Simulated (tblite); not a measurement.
Compound: C3H8Cl2SeSi2.
SMILES with atom numbers: `[SiH3:1][Se:2][Si@@H:3]1[CH2:4][C@@H:5]1[CH:6]([Cl:7])[Cl:8]` (hydrogens: H9, H10, H11 on Si1; H12 on Si3; H13, H14 on C4; H15 on C5; H16 on C6)

Computed with GFN2-xTB (tblite), gas phase: L-BFGS steps from a force-field or distance-geometry start until the largest atomic force falls under 0.01 eV/Å.

Geometry at step 5:
```
atom  x, y, z in Å
Si1     3.3610    0.8588   -0.4864
Se2     1.2748    0.3437   -1.3011
Si3     0.3225   -0.8998    0.3390
C4     -1.4115   -1.6392    0.2974
C5     -1.3484   -0.2618    0.9689
C6     -2.1590    0.7805    0.2857
Cl7    -1.2834    2.3151    0.0181
Cl8    -3.6469    1.1304    1.2115
H9      3.5467    2.2988   -0.5120
H10     3.4918    0.3703    0.8782
H11     4.2826    0.2062   -1.4000
H12     1.2053   -1.5561    1.2979
H13    -1.9924   -1.6673   -0.6115
H14    -1.6697   -2.4680    0.9422
H15    -1.5132   -0.2575    2.0336
H16    -2.4678    0.4549   -0.7053
```

Problem. What forces act on the atoms?

Solution. 
```
atom  Fx (eV/Å)  Fy (eV/Å)  Fz (eV/Å)
 Si1      0.000      0.004      0.001
 Se2      0.044     -0.134     -0.054
 Si3      0.005      0.027      0.014
  C4      0.052     -0.177     -0.034
  C5     -0.086      0.010      0.131
  C6      0.066      0.140     -0.091
 Cl7      0.014      0.075      0.168
 Cl8     -0.027      0.039     -0.039
  H9     -0.097      0.115     -0.054
 H10     -0.077     -0.115      0.045
 H11      0.087     -0.080     -0.049
 H12      0.014      0.157     -0.024
 H13      0.010     -0.026     -0.101
 H14      0.086      0.000     -0.011
 H15     -0.011     -0.057      0.225
 H16     -0.081      0.022     -0.127
```

The largest, 0.23 eV/Å, acts on H15; the rms over all components is 0.084 eV/Å. The forces sum to zero within rounding, as they must for an isolated molecule in no field.

Problem. Give the force on H15 in Eh/bohr and in nN.

Solution. 0.232 eV/Å ÷ 51.422 = 0.00452 Eh/bohr, and 0.232 eV/Å × 1.602 = 0.37 nN.

Problem. How far is this geometry from the end of the optimisation?

Solution. 0.246 eV above it, and 0.748 Å rms away after alignment. The bonds farthest from their final lengths, with half the difference of the two atoms' forces along the bond (positive lengthens):

```tsv
bond	now (Å)	final (Å)	force along bond (eV/Å)
C6–Cl8	1.787	1.799	+0.04
Si1–Se2	2.298	2.306	+0.01
Se2–Si3	2.268	2.260	-0.01
Si3–H12	1.459	1.452	-0.04
Si3–C4	1.886	1.879	+0.02
C6–Cl7	1.787	1.781	-0.06
```

The angle farthest from its final value is Se2–Si3–C4, 125.8° against 116.5°.

The cost below is that of the whole relaxation. Time: 3.1 s of wall time. Hardware: an Arm Neoverse N1 with one thread, no GPU, shared host.
